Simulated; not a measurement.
Results of a calculation; reference values are marked as such.
The francium ion Fr4+, configuration [Xe] 4f14 5d10 6s1 6p3 6d1 (not the ground configuration). Level of theory: Dirac Kohn-Sham, PBE, spin-unpolarised, spherical densities, finite nucleus; open shells fill j = l - 1/2 first; Fermi nuclear charge, rms radius 5.6951 fm (a radial shooting solver on a logarithmic mesh with Libxc functionals).

Normalised radial functions P(r) = r R(r) (large component), r in bohr:

```
   r/bohr * 5d3/2 (the largest magnitude, 1.15, reaches the edge; | marks zero)
 0.001438                             *
 0.001965                             *
 0.002663                             *
 0.003609                             *
 0.004891                             *
 0.006629                             *
 0.008984                             *
  0.01218                             *
   0.0165                             |*
  0.02254                             |*
  0.03055                             |  *
  0.04141                             |    *
  0.05612                             |      *
  0.07605                             |         *
   0.1031                             |         *
   0.1397                             |    *
   0.1893                        *    |
   0.2586                *            |
   0.3505                 *           |
   0.4751                             | *
   0.6438                             |                  *
   0.8726                             |                          *
    1.183                             |                     *
    1.603                             |          *
    2.172                             |   *
    2.967                             |*
    4.022                             *
     5.45                             *
    7.387                             *
```

5d3/2: eigenvalue -103.65 eV, 2 radial nodes at r = 0.166, 0.463 bohr, <r> = 1.01 bohr, 90 % of the charge inside 1.47 bohr.

Time and hardware: the run behind this took 0.22 s on one thread (processor not recorded).
